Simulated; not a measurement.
A CCSD(T) single point on C₂H₆SeSi₂, SMILES `[SiH3]C1=C[Se][SiH2]1`.

```yaml
crystal:
  periodic: [false, false, false]
  atoms:
    - {symbol: Si, position_ang: [-1.762569, -0.297144, -0.190857]}
    - {symbol: C, position_ang: [0.028953, 0.007317, 0.140149]}
    - {symbol: C, position_ang: [0.584378, 0.171730, 1.356132]}
    - {symbol: Se, position_ang: [2.485708, 0.468835, 1.295528]}
    - {symbol: Si, position_ang: [1.603905, 0.195877, -0.818622]}
    - {symbol: H, position_ang: [-2.500589, -0.334306, 1.100752]}
    - {symbol: H, position_ang: [-1.953715, -1.589802, -0.902339]}
    - {symbol: H, position_ang: [-2.329251, 0.778185, -1.048928]}
    - {symbol: H, position_ang: [0.081993, 0.153599, 2.321916]}
    - {symbol: H, position_ang: [1.724239, 1.389897, -1.692251]}
    - {symbol: H, position_ang: [2.102550, -1.001188, -1.540979]}
basis:
  gaussian: {orbitals: def2-TZVPP}
correlation: {method: ccsd_t}
```

```sh
$ dft run in.yaml --threads 4 --pin off --events-out ev --progress --plain --max-ram 10444MiB
```

The program prints (abridged):

```
Functional definition: HF
1657 factors; integrals over basis functions are off by at most 9.9e-4 eV
mean field evaluation 1: about -83180.7668 eV, gradient 3.1e1 eV
mean field evaluation 2: about -83181.1380 eV, gradient 3.1e1 eV
mean field evaluation 4: about -83184.3916 eV, gradient 4.8e0 eV
mean field evaluation 8: about -83184.4925 eV, gradient 3.7e-1 eV
mean field evaluation 16: about -83184.4940 eV, gradient 2.3e-6 eV
mean field -83184.49395944 eV, -3056.9737685343 hartree, gradient 2.3e-6 eV, S^2 0.000000; 0 other end points of the search recorded, 0 dependent functions left out
21 core orbitals not correlated: weight in the atoms' cores, before any rotation towards them, 1.000 or more for the frozen orbitals, at most 0.000 for the correlated occupied ones
reference -83184.49395944 eV, -3056.9737685343 hartree; 19, 19 occupied and 238, 238 virtual orbitals, 1657 factors
second order -22.60251334 eV of doubles, -0.00000000 eV of singles
cycle   1  -22.96421280 eV  change   -3.6e-1 eV  update   1.2e-1
cycle   2  -23.68712502 eV  change   -7.2e-1 eV  update   3.7e-2
cycle   3  -23.81924581 eV  change   -1.3e-1 eV  update   1.9e-2
cycle   4  -23.80519853 eV  change    1.4e-2 eV  update   5.2e-3
cycle   5  -23.80487773 eV  change    3.2e-4 eV  update   2.8e-3
cycle   6  -23.80553051 eV  change   -6.5e-4 eV  update   8.0e-4
cycle   7  -23.80515437 eV  change    3.8e-4 eV  update   3.8e-4
cycle   8  -23.80514721 eV  change    7.2e-6 eV  update   1.6e-4
cycle   9  -23.80519330 eV  change   -4.6e-5 eV  update   7.0e-5
cycle  10  -23.80514527 eV  change    4.8e-5 eV  update   3.2e-5
cycle  11  -23.80515064 eV  change   -5.4e-6 eV  update   1.3e-5
perturbative correction -1.10844550 eV, -0.0407346206 hartree
Total energy: -83209.40755558 eV, -3057.8893263052 hartree
```

Run time 9.2 min (4 threads of an Arm Neoverse N1 on a shared host); peak host memory 7.4 GiB.

MP2 recovers 90.7 % of the CCSD(T) correlation energy and the triples give 4.4 %; T1 = 0.0124.
